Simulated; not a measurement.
Input:
A basis named .json is the Basis Set Exchange file of that set.

Input:
```yaml
crystal:
  periodic: [false, false, false]
  atoms:
    - {symbol: Sb, position_ang: [0.03058187, 0.00265843, 1.23415759]}
    - {symbol: I, position_ang: [1.01770123, -1.93327719, -0.61521398]}
    - {symbol: I, position_ang: [-1.04712907, 1.93071907, -0.57237163]}
basis:
  gaussian:
    orbitals: def2-QZVPP.json
hamiltonian:
  xc: pbe
total_charge: -1
magnetization: {spin_polarized: false}
correlation: {method: rpa, electrons: outside_noble_gas}
```

### Question
What final total energy does it print?

### Answer
-833.45937 Eh (RPA@PBE/def2-QZVPP). The basis has 246 functions. The run takes about 30 core-seconds (a rough figure).
